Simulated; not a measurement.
The radon ion Rn5+, configuration [Hg] 6p1 (the NIST ground configuration). All-electron calculation, scalar-relativistic Kohn-Sham, r2SCAN, spin-polarised, spherical densities, finite nucleus; open shells are filled with parallel spins first (spin-orbit coupling, left out, can overturn this in heavy ions); meta-GGA in the generalised Kohn-Sham scheme; Fermi nuclear charge, rms radius 5.6915 fm. Program: a radial shooting solver on a logarithmic mesh with Libxc functionals.

Normalised radial functions P(r) = r R(r), r in bohr:

r         5p down    6p up
0.001052   0.0041   0.0017
0.001414   0.0066   0.0028
0.001886   0.0105   0.0044
0.002536   0.0169   0.0072
0.003409   0.0270   0.0115
0.004583   0.0429   0.0182
0.006162   0.0671   0.0285
0.008285   0.1030   0.0437
0.01114    0.1531   0.0650
0.01486    0.2157   0.0915
0.01997    0.2869   0.1217
0.02685    0.3439   0.1458
0.0361     0.3463   0.1465
0.04854    0.2409   0.1015
0.06526   -0.0010  -0.0015
0.08774   -0.3151  -0.1346
0.117     -0.4945  -0.2088
0.1573    -0.3051  -0.1244
0.2115     0.2546   0.1154
0.2844     0.7036   0.2954
0.3824     0.4510   0.1585
0.5141    -0.4370  -0.2337
0.6912    -1.1836  -0.4586
0.9219    -1.2019  -0.2005
1.239     -0.7047   0.3868
1.666     -0.2451   0.8117
2.24      -0.0472   0.7627
3.012     -0.0044   0.4010
4.05      -0.0002   0.1120
5.445     0.0000   0.0144

5p down: eigenvalue -187.06 eV, 3 radial nodes at r = 0.0652, 0.187, 0.450 bohr, <r> = 0.870 bohr, 90 % of the charge inside 1.24 bohr. 6p up: eigenvalue -55.859 eV, 4 radial nodes at r = 0.0650, 0.186, 0.435, 1.03 bohr, <r> = 2.02 bohr, 90 % of the charge inside 2.84 bohr.

Cost: the calculation behind this took 0.26 s (wall time) on one thread (processor not recorded).
